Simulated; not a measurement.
Species: Po2+. Configuration: [Hg] 6p2. All-electron calculation, scalar-relativistic Kohn-Sham, PBEsol, spin-polarised, spherical densities, finite nucleus; open shells are filled with parallel spins first (spin-orbit coupling, left out, can overturn this in heavy ions); Fermi nuclear charge, rms radius 5.5628 fm. Program: a radial shooting solver on a logarithmic mesh with Libxc functionals.

Normalised radial functions P(r) = r R(r), r in bohr:

r,5p down,6p down
0.001263,0.0049,0.0017
0.001471,0.0062,0.0022
0.001712,0.0080,0.0028
0.001993,0.0102,0.0035
0.00232,0.0131,0.0045
0.00268,0.0165,0.0057
0.003119,0.0210,0.0073
0.003632,0.0268,0.0093
0.004228,0.0340,0.0118
0.004922,0.0431,0.0149
0.00573,0.0544,0.0189
0.006617,0.0675,0.0234
0.007703,0.0843,0.0292
0.008968,0.1046,0.0363
0.01044,0.1286,0.0446
0.01215,0.1565,0.0542
0.01415,0.1880,0.0651
0.01647,0.2222,0.0770
0.01902,0.2558,0.0886
0.02215,0.2898,0.1004
0.02578,0.3186,0.1103
0.03001,0.3367,0.1166
0.03494,0.3377,0.1168
0.04068,0.3142,0.1086
0.04698,0.2631,0.0907
0.05469,0.1746,0.0599
0.06367,0.0513,0.0171
0.07412,-0.0984,-0.0348
0.08629,-0.2556,-0.0892
0.1005,-0.3910,-0.1358
0.116,-0.4665,-0.1613
0.1351,-0.4567,-0.1567
0.1572,-0.3339,-0.1127
0.183,-0.1034,-0.0314
0.2131,0.1930,0.0719
0.2481,0.4795,0.1697
0.2865,0.6582,0.2272
0.3335,0.6732,0.2239
0.3883,0.4771,0.1445
0.452,0.0996,0.0031
0.5262,-0.3709,-0.1626
0.6126,-0.8155,-0.3016
0.7131,-1.1265,-0.3656
0.8236,-1.2415,-0.3304
0.9588,-1.1738,-0.1914
1.116,-0.9660,0.0245
1.299,-0.6985,0.2706
1.513,-0.4442,0.4958
1.761,-0.2473,0.6583
2.034,-0.1244,0.7323
2.368,-0.0517,0.7225
2.756,-0.0180,0.6374
3.209,-0.0051,0.5047
3.736,-0.0012,0.3568
4.349,-0.0002,0.2228
5.022,0.0000,0.1257
5.847,0.0000,0.0592
6.807,0.0000,0.0235
7.924,0.0000,0.0077

5p down: eigenvalue -124.41 eV, 3 radial nodes at r = 0.0672, 0.193, 0.467 bohr, <r> = 0.920 bohr, 90 % of the charge inside 1.32 bohr. 6p down (empty): eigenvalue -20.188 eV, 4 radial nodes at r = 0.0671, 0.192, 0.453, 1.10 bohr, <r> = 2.47 bohr, 90 % of the charge inside 3.59 bohr.

Run time: the run behind this needed 0.28 s on one thread of Arm Neoverse V2. The host was shared with other jobs.
